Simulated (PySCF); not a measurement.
Isomers of CH6N2Si. Gas-phase values, no solvent. One relaxed conformer stands for each flexible species; it need not be the lowest. Strings in code marks are SMILES.

The S1 excitation (TDA) from two functionals at the same geometries (PBE0-D4/def2-TZVP), both in PySCF: PBE-D3(BJ)/def2-TZVP and B3LYP-D3(BJ)/def2-TZVP. B3LYP has the VWN-RPA correlation part, as in Gaussian. Excitations are Tamm–Dancoff values on a coarser integration grid. The basis has no diffuse functions, so Rydberg states are missing or too high.

| species | B3LYP-D3(BJ)/def2-TZVP (eV) |
|---|---|
| `N/C=[SiH]\N` | 4.08 |
| `C=N[SiH2]N` | 4.09 |
| `N1[SiH2]NC1` | 4.96 |

Question: What does PBE-D3(BJ)/def2-TZVP give for each?

Answer: 
- `N/C=[SiH]\N`: 3.91
- `C=N[SiH2]N`: 3.88
- `N1[SiH2]NC1`: 4.39
Over these rows, drawn at random from the members with no instability flagged (it was tested for open shells, ions and some series alone), PBE minus B3LYP-D3(BJ): mean -0.32 eV, from -0.57 eV to -0.17 eV.
